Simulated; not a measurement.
Stepwise reaction of `C[O][Ga]([SH])[O]C` with hydrogen sulfide, as a gas-phase model of exchange steps in deposition or etching. ΔE in kJ/mol.

Computed with an electronic-structure code on PBE0-D4/def2-TZVP structures; ΔE is electronic, products minus reactants. CCSD(T)/CBS adds triple-zeta CCSD(T) − MP2 to the extrapolated MP2 energy (def2 sets, frozen cores). This one scheme is used for every species. Functionals use def2-TZVPP. B3LYP here is the variant with VWN-RPA as its local correlation; programs differ in this. For Ga outer-core shells are correlated without core-valence functions, which leaves a few kJ/mol of doubt a bond. Scalar relativity is left out up to krypton. Each species was taken in one conformer, which may not be the lowest.

| step | reaction | PBE-D4 | B3LYP-D4 | ωB97M-V | CCSD(T)/CBS |
| --- | --- | --- | --- | --- | --- |
| 1 | `C[O][Ga]([SH])[O]C` + H₂S → `C[O][Ga]([SH])[SH]` + CH₃OH | -44.0 | -37.5 | -39.1 | -38.4 |

(1) Give the row of step 2, `C[O][Ga]([SH])[SH]` + H₂S → `[SH][Ga]([SH])[SH]` + CH₃OH. (Estimate.)

(2) By hand: ΔE of the 2 steps together at CCSD(T)/CBS.

Answers

(1) Computed: 
```json
{"step": "2", "reaction": "`C[O][Ga]([SH])[SH]` + H₂S → `[SH][Ga]([SH])[SH]` + CH₃OH", "PBE-D4": "-38.7", "B3LYP-D4": "-33.4", "ωB97M-V": "-34.7", "CCSD(T)/CBS": "-34.2"}
```

(2) (-38.4) + (-34.2) = -72.6 kJ/mol, or -36.3 kJ/mol a step.

In ΔE the steps differ by no more than 4.2 kJ/mol. All are downhill at CCSD(T)/CBS. PBE-D4 differs from CCSD(T)/CBS by -5.6 to -4.5 kJ/mol a step. Isolated molecules leave out the surface, adducts and barriers. Largest T1 diagnostic: 0.014.

Wall-clock times of runs on species here (3 to 13 atoms): PBE-D4/def2-TZVPP single point (5 runs), 0.2 to 5.5 s each on 2 to 4 threads, plus one NVIDIA H100 GPU for one of the runs; PBE0-D4/def2-TZVP vibrational analysis (3 runs), 2.9 to 72 s each on 2 to 4 threads. The processor was AMD EPYC 7R13 (where recorded). Some hosts and some GPUs were shared, and the program was a development build.
